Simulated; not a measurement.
Consider the formal hydrolysis of the Si–B bond: `[GaH2][BH][SiH2]I` + H₂O → `O[SiH2]I` + `[BH2][GaH2]`.

Program: an electronic-structure code. Geometries: PBE0-D4/def2-TZVP. ΔE: electronic, gas phase. CCSD(T)/CBS adds triple-zeta CCSD(T) − MP2 to the extrapolated MP2 energy (def2 sets, frozen cores). This one scheme is used for every species. DFT in def2-TZVPP. B3LYP here is the variant with VWN-RPA as its local correlation; programs differ in this. HSE06 is defined as in plane-wave codes. Elements past krypton have def2 core potentials. For Ga, I outer-core shells are correlated without core-valence functions, which leaves a few kJ/mol of doubt a bond. Scalar relativity is left out up to krypton. Each species was taken in one conformer, which may not be the lowest. Close contacts that the SMILES don't draw, and that count in the energies: I···B 2.59 Å in `[GaH2][BH][SiH2]I`.

| level | ΔE (kcal/mol) | difference from CCSD(T)/CBS |
| --- | --- | --- |
| B3LYP-D4 | -20.2 | -2.9 |
| HSE06-D4 | -14.2 | 3.1 |
| BHLYP-D4 | -23.4 | -6.1 |
| ωB97M-V | -20.3 | -3.0 |
| B2PLYP | -21.9 | -4.6 |
| BLYP | -22.3 | -5.0 |
| PBE0 | -16.1 | 1.2 |
| B3LYP | -23.5 | -6.2 |
| r2SCAN0 | -19.2 | -1.9 |
| BHLYP | -27.1 | -9.8 |
| HF/def2-SVP | -31.7 | -14.4 |
| MP2/def2-SVP | -17.8 | -0.5 |
| CCSD/def2-SVP | -19.5 | -2.2 |
| HF/def2-TZVPP | -35.3 | -18.0 |
| HF/def2-QZVPP | -35.7 | -18.4 |
| HF/CBS(def2) | -35.7 | -18.4 |
| CCSD(T)/CBS | -17.3 | 0 |

Largest T1 diagnostic among the species: 0.014.

From BLYP to BHLYP (50 % exact exchange), in def2-TZVPP and without D4, ΔE moves by −4.8 kcal/mol. In def2-TZVPP, CCSD(T) changes the Hartree–Fock value by +17.2 kcal/mol (the triples alone add +2.9 kcal/mol) and MP2 changes it by +17.9 kcal/mol.

CCSD(T)/CBS has its own doubt, a few kJ/mol and more with outer-core shells, so smaller differences from it don't rank the levels.

Wall-clock times of runs on species here (3 to 9 atoms): CCSD(T)/def2-QZVPP single point, 1.4 s on 2 threads; B3LYP-D4/def2-TZVPP single point (4 runs), 0.25 to 15 s each on 2 to 4 threads; MP2/def2-QZVPP single point (3 runs), 7 to 25 s each on 2 to 4 threads; PBE0-D4/def2-TZVP vibrational analysis (4 runs), 0.8 s to 2.9 min each on 2 to 4 threads. They ran on various AMD EPYC and Arm Neoverse processors (where recorded). Some hosts were shared, so the times are rough. The program was a development build.
